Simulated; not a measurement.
Input (B3LYP-D3(BJ)/def2-TZVP):

Input:
```yaml
crystal:
  periodic: [false, false, false]
  atoms:
    - {symbol: Te, position_ang: [-0.14858142, 0.27149859, 0.72548506]}
    - {symbol: F, position_ang: [-1.23537596, -0.92759340, -0.20968901]}
    - {symbol: F, position_ang: [0.04623944, 1.35181920, -0.78703552]}
    - {symbol: F, position_ang: [1.38675512, -0.70161660, 0.28947582]}
basis:
  gaussian:
    orbitals: def2-TZVP
hamiltonian:
  xc: b3lyp
  dispersion: d3bj
total_charge: 1
relax: {f_tol: 0.002, max_steps: 150}
```

Output:

```
Functional definition: B3LYP
integrals: 0.05 GiB planned
891 factors; their error is unknown
mean field: 0.50 GiB planned
mean field evaluation 1: about -15421.4711 eV, gradient 1.1e2 eV
mean field evaluation 2: about -15302.3634 eV, gradient 2.8e2 eV
mean field evaluation 4: about -15441.2442 eV, gradient 7.8e0 eV
mean field evaluation 8: about -15441.3363 eV, gradient 5.2e-2 eV
mean field evaluation 16: about -15441.4616 eV, gradient 3.8e-5 eV
mean field -15441.46155845 eV, -567.4632456743 hartree, gradient 3.8e-5 eV, S^2 0.000000; 0 other end points of the search recorded, 0 dependent functions left out
the calculation of the forces begins
reference -15441.46172660 eV, -567.4632518538 hartree; 25, 25 occupied and 118, 118 virtual orbitals, 891 factors
relax step   1: F+E_penalty+E_count = -15441.56893658 eV  Δ(F+E_penalty+E_count) = +0.000e0 eV  max|allowed force component| = 2.805e0 eV/Å  Δτ_max = 0.0000 Å  (28 SCF iters, accepted)
these checks for a lower state are left out or cut short: starts, cluster_reference, orbital_swaps, neighbouring_geometries, increment
integrals: 0.05 GiB planned
891 factors; their error is unknown
mean field: 0.50 GiB planned
mean field -15441.57676239 eV, -567.4674793412 hartree, gradient 8.2e-6 eV, S^2 0.000000; 0 other end points of the search recorded, 0 dependent functions left out
the calculation of the forces begins
reference -15441.57692899 eV, -567.4674854636 hartree; 25, 25 occupied and 118, 118 virtual orbitals, 891 factors
relax step   2: F+E_penalty+E_count = -15441.68325236 eV  Δ(F+E_penalty+E_count) = -1.143e-1 eV  max|allowed force component| = 3.436e-1 eV/Å  Δτ_max = 0.1121 Å  (39 SCF iters, accepted)
these checks for a lower state are left out or cut short: starts, cluster_reference, orbital_swaps, neighbouring_geometries, increment
integrals: 0.05 GiB planned
891 factors; their error is unknown
mean field: 0.50 GiB planned
mean field evaluation 32: about -15441.5981 eV, gradient 7.3e-6 eV
mean field -15441.59810697 eV, -567.4682637401 hartree, gradient 7.3e-6 eV, S^2 0.000000; 0 other end points of the search recorded, 0 dependent functions left out
the calculation of the forces begins
reference -15441.59827326 eV, -567.4682698512 hartree; 25, 25 occupied and 118, 118 virtual orbitals, 891 factors
relax step   3: F+E_penalty+E_count = -15441.70514274 eV  Δ(F+E_penalty+E_count) = -2.189e-2 eV  max|allowed force component| = 1.659e-1 eV/Å  Δτ_max = 0.0313 Å  (32 SCF iters, accepted)
these checks for a lower state are left out or cut short: starts, cluster_reference, orbital_swaps, neighbouring_geometries, increment
integrals: 0.05 GiB planned
891 factors; their error is unknown
mean field: 0.50 GiB planned
mean field -15441.59971499 eV, -567.4683228335 hartree, gradient 7.2e-6 eV, S^2 0.000000; 0 other end points of the search recorded, 0 dependent functions left out
the calculation of the forces begins
reference -15441.59988102 eV, -567.4683289353 hartree; 25, 25 occupied and 118, 118 virtual orbitals, 891 factors
relax step   4: F+E_penalty+E_count = -15441.70695206 eV  Δ(F+E_penalty+E_count) = -1.809e-3 eV  max|allowed force component| = 1.883e-2 eV/Å  Δτ_max = 0.0107 Å  (32 SCF iters, accepted)
these checks for a lower state are left out or cut short: starts, cluster_reference, orbital_swaps, neighbouring_geometries, increment
integrals: 0.05 GiB planned
891 factors; their error is unknown
mean field: 0.50 GiB planned
mean field -15441.59977057 eV, -567.4683248761 hartree, gradient 7.2e-6 eV, S^2 0.000000; 0 other end points of the search recorded, 0 dependent functions left out
the calculation of the forces begins
reference -15441.59993663 eV, -567.4683309788 hartree; 25, 25 occupied and 118, 118 virtual orbitals, 891 factors
relax step   5: F+E_penalty+E_count = -15441.70698332 eV  Δ(F+E_penalty+E_count) = -3.127e-5 eV  max|allowed force component| = 1.038e-4 eV/Å  Δτ_max = 0.0013 Å  (35 SCF iters, accepted)
integrals: 0.05 GiB planned
891 factors; their error is unknown
mean field: 0.50 GiB planned
mean field evaluation 64: about -15441.5996 eV, gradient 4.4e-1 eV
mean field -15441.59977057 eV, -567.4683248761 hartree, gradient 7.2e-6 eV, S^2 0.000000; 1 other end points of the search recorded, 0 dependent functions left out
the calculation of the forces begins
reference -15441.59993663 eV, -567.4683309788 hartree; 25, 25 occupied and 118, 118 virtual orbitals, 891 factors
Total energy: -15441.70714939 eV, -567.4722709750 hartree
Atom 0 at    -0.132807     0.244839     0.655035 Å, force     0.000012    -0.000021    -0.000063 eV/Å
Atom 1 at    -1.253493    -0.927261    -0.185862 Å, force     0.000090     0.000073     0.000017 eV/Å
Atom 2 at     0.040855     1.375446    -0.769151 Å, force    -0.000005    -0.000104     0.000064 eV/Å
Atom 3 at     1.394483    -0.698916     0.318216 Å, force    -0.000096     0.000052    -0.000018 eV/Å
Dipole moment:    -0.156272     0.265377     0.700796 e Å
```
